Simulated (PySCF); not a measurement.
## CH9NOSi2Zn

The system: CH9NOSi2Zn, a small molecule; neutral, singlet. The structure, one conformer, was relaxed in the gas phase by PBE0-D3(BJ)/def2-SVP. No frequency run checks that it is a minimum.

SMILES: [CH3][Zn][O]N([SiH3])[SiH3]

```xyz
15

Si   -1.006    0.653   -1.947
N     0.166    0.727   -0.652
Si    1.820    1.288   -0.599
O    -0.513    1.181    0.550
Zn   -0.593   -0.428    1.423
C    -0.677   -2.120    2.338
H    -2.050   -0.344   -1.548
H    -0.299    0.186   -3.178
H    -1.681    1.959   -2.211
H     2.466    0.672    0.602
H     2.499    0.816   -1.844
H     1.937    2.773   -0.487
H    -0.217   -2.048    3.336
H    -1.721   -2.445    2.464
H    -0.143   -2.896    1.769
```
(Å; atoms numbered from 1)

Shieldings: GIAO PBE0/pcSseg-1. Shifts are against computed references at the same level: C TMS (σ 184.4 ppm), H TMS (σ 31.27 ppm), Si TMS (σ 352.0 ppm). Core levels by delta-SCF with SCAN, pcX-2 on the ionised atom and pcseg-1 elsewhere, spin-free X2C (2p3/2 is the spin-free 2p value less a third of a first-order spin-orbit splitting); from the vacuum level, for chosen atoms.

Give the shieldings and core levels atom by atom.


```csv
atoms,bonded to,σ (ppm),δ (ppm),core level (eV)
Si1,1 N + 3 H,400.6,-48.6,2p3/2 106.89
N2,1 O + 2 Si,173.3,-,1s 404.76
Si3,1 N + 3 H,400.8,-48.9,2p3/2 106.90
O4,1 N + 1 Zn,180.0,-,1s 537.08
Zn5,1 C + 1 O,1688.4,-,-
C6,1 Zn + 3 H,204.3,-19.9,1s 290.13
H7 H8 H9,1 Si,26.55,4.72,-
H10 H11 H12,1 Si,26.55,4.71,-
H13 H14 H15,1 C,31.40,-0.13,-
```

Values are those of this one static structure, with the three H of a rotating XH3 group averaged; atoms that internal rotation interchanges would show their mean in an NMR spectrum.

By CAM-B3LYP/def2-SVPD (TDDFT singlets, Tamm-Dancoff triplets, ionisation by delta-SCF), where does absorption start, and what does vertical ionisation take?

The lowest singlet lies at 5.08 eV (f 0.011), the strongest of the first 6 at 6.35 eV (f 0.049), the lowest triplet at 4.65 eV; vertical ionisation takes 8.47 eV.

The 3 runs behind this took 110 s in all, one thread each of AMD EPYC 9R45 96-Core on a shared host, launched as `OMP_NUM_THREADS=1 python cluster_run.py task.json out`.
